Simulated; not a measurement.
Family: Si29H36 with surface Si-H replaced by Si-NH2. All species are isolated molecules in the gas phase. Each species was relaxed from one start; no search for lower structures was made at this level. All members: neutral, multiplicity 1. Level: PBE-D3(BJ)/def2-SVP.  The ionisation energy is E(N − 1 electrons) − E(N electrons) at the parent's geometry.

```csv
species,k (number of NH2 groups),vertical ionisation energy (Delta-SCF) (eV)
Si29H36 nanodot,0,7.55
"Si29H35(NH2)1 nanodot, groups spread as far apart as possible",1,7.27
"Si29H34(NH2)2 nanodot, groups spread as far apart as possible",2,7.00
"Si29H32(NH2)4 nanodot, groups spread as far apart as possible",4,6.77
"Si29H30(NH2)6 nanodot, groups spread as far apart as possible",6,withheld
"Si29H27(NH2)9 nanodot, groups spread as far apart as possible",9,6.38
```

Q: Fit vertical ionisation energy (Delta-SCF) = a + b·x to the 5 complete rows by least squares, with x = k, the number of NH2 groups. Give a, b and the rms residual, and predict the withheld value.

A: Means of the 5 rows: x̄ = 3.2, ȳ = 6.994 eV. Σ(x − x̄)² = 50.8 and Σ(x − x̄)(y − ȳ) = -6.134, so b = -0.121 and a = ȳ − b·x̄ = 7.381 eV. The rms residual is 0.120 eV. At x = 6 the line gives 6.66 eV. The run for Si29H30(NH2)6 nanodot, groups spread as far apart as possible gave 6.55 eV, so the line is off by 0.11 eV, within twice the rms residual.

Codes: unnamed code.
